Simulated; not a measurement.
Born–Oppenheimer molecular dynamics of CO + H3Sb (6 atoms, charge 0, multiplicity 1). It starts from a relaxed structure.

These are results of RHF/def2-SVP, not measurements.

```yaml
ensemble: NVE (velocity Verlet)
time_step: 1 fs
steps_asked: 150
starting_velocities_drawn_for: 400 K
seed: 679968
```

Frames 5 fs apart, positions in Å.

Velocities at 70.0 fs (Å/ps):

```
C 2.12 2.97 3.04
O -0.56 -2.37 -8.24
Sb -0.19 0.07 1.05
H -5.14 14.53 -24.80
H 6.97 -10.26 1.22
H 4.65 -10.21 -9.32
```

```xyz
6
Properties=species:S:1:pos:R:3 time_fs=70.0 energy_less_start_eV=0.061 T=283
C 0.942 0.488 -3.327
O 0.035 -0.005 -2.915
Sb -0.755 -0.452 1.272
H 0.070 -0.573 -0.186
H 0.587 -0.919 2.167
H -0.409 1.251 1.487
6
Properties=species:S:1:pos:R:3 time_fs=75.0 energy_less_start_eV=0.086 T=236
C 0.948 0.501 -3.310
O 0.035 -0.015 -2.958
Sb -0.756 -0.452 1.277
H 0.035 -0.502 -0.282
H 0.628 -0.973 2.176
H -0.395 1.161 1.435
6
Properties=species:S:1:pos:R:3 time_fs=80.0 energy_less_start_eV=0.058 T=288
C 0.956 0.515 -3.294
O 0.035 -0.025 -3.002
Sb -0.756 -0.452 1.281
H -0.051 -0.464 -0.238
H 0.615 -0.999 2.129
H -0.362 1.187 1.422
6
Properties=species:S:1:pos:R:3 time_fs=85.0 energy_less_start_eV=0.080 T=249
C 0.964 0.528 -3.279
O 0.035 -0.035 -3.047
Sb -0.757 -0.452 1.286
H -0.094 -0.484 -0.242
H 0.616 -1.013 2.058
H -0.331 1.247 1.461
6
Properties=species:S:1:pos:R:3 time_fs=90.0 energy_less_start_eV=0.060 T=286
C 0.965 0.537 -3.261
O 0.040 -0.042 -3.094
Sb -0.758 -0.451 1.291
H -0.092 -0.541 -0.322
H 0.693 -1.043 2.012
H -0.338 1.159 1.515
6
Properties=species:S:1:pos:R:3 time_fs=95.0 energy_less_start_eV=0.056 T=293
C 0.969 0.549 -3.245
O 0.042 -0.050 -3.141
Sb -0.759 -0.450 1.296
H -0.141 -0.582 -0.274
H 0.713 -1.048 1.946
H -0.321 1.135 1.570
6
Properties=species:S:1:pos:R:3 time_fs=100.0 energy_less_start_eV=0.091 T=228
C 0.970 0.558 -3.230
O 0.047 -0.056 -3.190
Sb -0.760 -0.451 1.300
H -0.197 -0.578 -0.252
H 0.685 -1.048 1.892
H -0.272 1.210 1.597
6
Properties=species:S:1:pos:R:3 time_fs=105.0 energy_less_start_eV=0.046 T=312
C 0.967 0.564 -3.214
O 0.056 -0.060 -3.239
Sb -0.760 -0.451 1.306
H -0.225 -0.529 -0.351
H 0.716 -1.089 1.897
H -0.258 1.156 1.554
6
Properties=species:S:1:pos:R:3 time_fs=110.0 energy_less_start_eV=0.055 T=295
C 0.967 0.573 -3.198
O 0.062 -0.066 -3.288
Sb -0.761 -0.451 1.312
H -0.289 -0.458 -0.333
H 0.715 -1.123 1.898
H -0.241 1.110 1.490
6
Properties=species:S:1:pos:R:3 time_fs=115.0 energy_less_start_eV=0.085 T=239
C 0.960 0.577 -3.184
O 0.074 -0.067 -3.338
Sb -0.761 -0.452 1.317
H -0.356 -0.418 -0.282
H 0.666 -1.134 1.860
H -0.188 1.192 1.465
6
Properties=species:S:1:pos:R:3 time_fs=120.0 energy_less_start_eV=0.046 T=312
C 0.954 0.581 -3.170
O 0.085 -0.069 -3.388
Sb -0.762 -0.452 1.323
H -0.377 -0.434 -0.366
H 0.697 -1.169 1.820
H -0.177 1.164 1.479
6
Properties=species:S:1:pos:R:3 time_fs=125.0 energy_less_start_eV=0.061 T=284
C 0.948 0.586 -3.157
O 0.097 -0.071 -3.438
Sb -0.763 -0.450 1.328
H -0.408 -0.492 -0.362
H 0.740 -1.194 1.760
H -0.183 1.078 1.521
```

Of the whole run (150 fs, mean temperature of the second half 279 K): The conserved energy stayed within 0.37 meV per atom of its start (net change 0.2 meV per atom), so the integration is sound. A run of 0.15 ps of so small a system gives no equilibrium averages.

Time of the run: 2.4 min on 1 thread of Intel(R) Xeon(R) Platinum 8488C (Sapphire Rapids), with other jobs on the host, peak memory 0.13 GiB.
